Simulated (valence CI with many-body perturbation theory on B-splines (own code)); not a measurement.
# E1 line list for Sg IV

Level of theory: valence CI with perturbative core correlation (CI+MBPT): three valence electrons over a frozen Dirac-Fock core [Rn] 5f14, a basis of 9 s, 9 p, 10 d, 8 f, 5 g, 3 h, 1 i functions for each j, with the one-electron correlation potential Σ1, the two-electron term Σ2, the three-electron term Σ3, Breit, model QED; selected CI, second order for the rest, scaled by the run's own slope (own B-spline code, finite nucleus).

No measured spectrum was set against this ion. As an estimate, terms of the open shell hold to 2 to 4 % of their energy, and close levels can change places; different configurations can be misplaced against each other by 1,000 to 8,000 cm⁻¹. Core correlation moves these levels by up to 16000 cm⁻¹, and in measured spectra 5 to 20 % of such shifts remained as error; rates that hang on mixing are uncertain with them.

Lines 51 to 100 of 231 in falling wavelength, among levels below 12.472 eV, chosen from the strongest by gf and those to the six lowest levels. Wavelengths and rates use the calculated energies, so an error of 2000 cm⁻¹ moves a line at 169.9 nm by 3.4 % and its rate by three times that or more. Electric multipoles are in the length gauge, E1 and E2 with the static RPA response of the core. Weak lines are less certain than strong ones. Lines between different terms over intervals too small for the method are left out, as are lines whose strength nearly cancels. The highest levels of a list are the least certain.

Levels are named by their leading jj configuration (3d3/2^4 stands for four electrons in 3d with j = 3/2), which in mixed levels can hold well under half, so a name can repeat and another be missing. Letters in brackets count levels of one name in rising energy.

| λ vac (nm) | Upper | Lower | A (s⁻¹) | log gf | Branch % |
| --- | --- | --- | --- | --- | --- |
| 169.9 | (6d3/2 6d5/2 7p1/2) J=5/2 [c] | (6d3/2 6d5/2 7s) J=5/2 [b] | 6.65e+07 | -0.76 | 7.0 |
| 169.8 | (6d3/2 6d5/2 7p1/2) J=5/2 [b] | (6d3/2 6d5/2 7s) J=7/2 [a] | 2.02e+08 | -0.28 | 24.1 |
| 169.8 | (6d3/2 6d5/2 7p1/2) J=7/2 [a] | (6d3/2^2 6d5/2) J=9/2 | 7.38e+07 | -0.59 | 9.3 |
| 169.4 | (6d3/2 6d5/2 7p1/2) J=3/2 [b] | (6d3/2 6d5/2^2) J=5/2 [a] | 3.27e+07 | -1.25 | 2.5 |
| 169.3 | (6d3/2^2 7p1/2) J=3/2 | (6d3/2^2 7s) J=3/2 | 7.56e+07 | -0.89 | 10.5 |
| 168.6 | (6d3/2 6d5/2 7p1/2) J=9/2 | (6d3/2 6d5/2^2) J=7/2 [a] | 3.10e+07 | -0.88 | 3.2 |
| 168.2 | (6d3/2 7s 7p1/2) J=3/2 [a] | (6d3/2^2 6d5/2) J=1/2 | 5.20e+07 | -1.05 | 7.8 |
| 167.4 | (6d3/2 6d5/2 7p1/2) J=3/2 [a] | (6d3/2^2 7s) J=1/2 | 3.76e+07 | -1.20 | 3.6 |
| 167.2 | (6d3/2 6d5/2 7p1/2) J=7/2 [b] | (6d3/2 6d5/2 7s) J=9/2 | 2.01e+08 | -0.17 | 19.9 |
| 167.0 | (6d3/2 6d5/2 7p1/2) J=3/2 [a] | (6d3/2 7s^2) J=3/2 | 4.18e+07 | -1.16 | 4.0 |
| 166.8 | (6d3/2^2 7p3/2) J=7/2 [a] | (6d5/2^2 7s) J=9/2 | 9.35e+07 | -0.51 | 4.1 |
| 166.6 | (6d3/2 6d5/2 7p1/2) J=3/2 [a] | (6d3/2 6d5/2 7s) J=5/2 [a] | 2.14e+08 | -0.45 | 20.5 |
| 166.4 | (6d3/2 7s 7p1/2) J=3/2 [a] | (6d3/2^2 6d5/2) J=3/2 | 1.52e+07 | -1.60 | 2.3 |
| 165.7 | (6d5/2 7s 7p1/2) J=7/2 | (6d5/2^2 7s) J=5/2 [a] | 1.75e+07 | -1.24 | 1.6 |
| 165.7 | (6d3/2 6d5/2 7p1/2) J=3/2 [b] | (6d3/2 6d5/2 7s) J=3/2 | 3.57e+08 | -0.23 | 27.6 |
| 165.6 | (6d3/2 6d5/2 7p1/2) J=7/2 [b] | (6d3/2 6d5/2^2) J=7/2 [a] | 2.35e+07 | -1.11 | 2.3 |
| 165.4 | (6d3/2^2 7p3/2) J=7/2 [b] | (6d3/2 6d5/2^2) J=5/2 [b] | 3.11e+07 | -0.99 | 1.4 |
| 164.9 | (6d3/2 6d5/2 7p1/2) J=7/2 [a] | (6d3/2^2 6d5/2) J=7/2 | 8.86e+07 | -0.54 | 11.1 |
| 163.3 | (6d5/2 7s 7p1/2) J=5/2 | (6d3/2 6d5/2 7s) J=7/2 [b] | 6.71e+07 | -0.79 | 4.8 |
| 163.3 | (6d3/2 7s 7p1/2) J=1/2 | (6d3/2^2 7s) J=1/2 | 3.54e+08 | -0.55 | 24.3 |
| 163.1 | (6d3/2^2 7p3/2) J=3/2 | (6d5/2^2 7s) J=5/2 [a] | 3.73e+07 | -1.23 | 1.1 |
| 162.8 | (6d5/2^2 7p1/2) J=9/2 | (6d5/2^2 7s) J=9/2 | 1.49e+08 | -0.23 | 12.9 |
| 161.9 | (6d3/2^2 7p3/2) J=5/2 [a] | (6d5/2^2 7s) J=5/2 [a] | 4.98e+07 | -0.93 | 2.7 |
| 161.0 | (6d3/2 7s 7p1/2) J=3/2 [b] | (6d3/2^2 7s) J=1/2 | 7.18e+07 | -0.95 | 5.6 |
| 160.7 | (6d3/2 7s 7p1/2) J=3/2 [b] | (6d3/2 7s^2) J=3/2 | 4.27e+07 | -1.18 | 3.3 |
| 160.6 | (6d3/2^2 7p3/2) J=7/2 [b] | (6d5/2^2 7s) J=9/2 | 1.68e+08 | -0.28 | 7.4 |
| 160.3 | (6d3/2 7s 7p1/2) J=3/2 [a] | (6d3/2^2 6d5/2) J=5/2 | 7.85e+06 | -1.92 | 1.2 |
| 160.1 | (6d3/2 6d5/2 7p1/2) J=5/2 [a] | (6d3/2^2 6d5/2) J=3/2 | 1.94e+08 | -0.35 | 28.6 |
| 157.9 | (6d3/2 6d5/2 7p1/2) J=1/2 | (6d3/2^2 7s) J=1/2 | 1.06e+08 | -1.10 | 8.5 |
| 157.7 | (6d3/2^2 7p3/2) J=5/2 [b] | (6d5/2^2 7s) J=5/2 [a] | 2.83e+07 | -1.20 | 1.0 |
| 157.7 | (6d5/2 7s 7p1/2) J=7/2 | (6d3/2 6d5/2 7s) J=7/2 [b] | 4.72e+07 | -0.85 | 4.4 |
| 157.6 | (6d3/2 6d5/2 7p1/2) J=1/2 | (6d3/2 7s^2) J=3/2 | 8.31e+07 | -1.21 | 6.7 |
| 157.2 | (6d5/2^2 7p1/2) J=9/2 | (6d3/2 6d5/2^2) J=11/2 | 1.51e+08 | -0.25 | 13.0 |
| 156.8 | (6d5/2^2 7p1/2) J=3/2 | (6d5/2^2 7s) J=5/2 [a] | 4.92e+08 | -0.14 | 30.6 |
| 156.8 | (6d5/2 7s 7p1/2) J=5/2 | (6d3/2 6d5/2^2) J=5/2 [a] | 3.07e+07 | -1.17 | 2.2 |
| 156.6 | (6d3/2 6d5/2 7p1/2) J=5/2 [b] | (6d3/2^2 6d5/2) J=3/2 | 6.92e+07 | -0.82 | 8.2 |
| 155.4 | (6d3/2 6d5/2 7p1/2) J=5/2 [c] | (6d3/2 7s^2) J=3/2 | 2.57e+07 | -1.25 | 2.7 |
| 155.4 | (6d3/2^2 7p1/2) J=3/2 | (6d3/2^3) J=3/2 | 4.36e+08 | -0.20 | 60.6 |
| 154.9 | (6d3/2 6d5/2 7p1/2) J=7/2 [b] | (6d3/2 6d5/2 7s) J=5/2 [a] | 1.79e+07 | -1.29 | 1.8 |
| 154.5 | (6d3/2 6d5/2 7p1/2) J=5/2 [a] | (6d3/2^2 6d5/2) J=5/2 | 8.73e+07 | -0.73 | 12.9 |
| 154.2 | (6d3/2^2 7p3/2) J=5/2 [a] | (6d3/2 6d5/2 7s) J=7/2 [b] | 1.04e+08 | -0.65 | 5.6 |
| 153.8 | (6d3/2 6d5/2 7p1/2) J=7/2 [a] | (6d3/2^2 6d5/2) J=5/2 | 2.10e+07 | -1.22 | 2.6 |
| 153.2 | (6d3/2 7s 7p1/2) J=3/2 [a] | (6d3/2^2 7s) J=5/2 | 2.10e+07 | -1.53 | 3.1 |
| 152.3 | (6d3/2 6d5/2 7p1/2) J=9/2 | (6d3/2 6d5/2 7s) J=7/2 [a] | 8.08e+07 | -0.55 | 8.4 |
| 152.2 | (6d5/2 7s 7p1/2) J=5/2 | (6d3/2 6d5/2 7s) J=5/2 [b] | 1.92e+08 | -0.40 | 13.7 |
| 151.8 | (6d3/2^2 7p3/2) J=7/2 [a] | (6d3/2 6d5/2 7s) J=7/2 [b] | 4.35e+07 | -0.92 | 1.9 |
| 151.3 | (6d3/2^2 7p1/2) J=1/2 | (6d3/2^2 7s) J=3/2 | 7.96e+07 | -1.26 | 12.8 |
| 151.2 | (6d3/2 6d5/2 7p1/2) J=5/2 [b] | (6d3/2^2 6d5/2) J=5/2 | 2.28e+08 | -0.33 | 27.1 |
| 150.9 | (6d3/2 6d5/2 7p1/2) J=3/2 [b] | (6d3/2^2 7s) J=1/2 | 1.30e+08 | -0.75 | 10.0 |
| 150.3 | (6d3/2 6d5/2 7p1/2) J=3/2 [a] | (6d3/2^2 6d5/2) J=1/2 | 2.10e+08 | -0.55 | 20.0 |

(1) How does gf follow from A for the line at 168.2 nm?

Answers

(1) gf = 1.4992 × (2J+1)_upper × A / σ², with σ = 59457 cm⁻¹ and 2J+1 = 4: gf = 0.0882.

Time and hardware: the run behind this needed 3 min (wall time) on one thread of Intel Xeon at 2.3 GHz. The host was shared with other jobs.
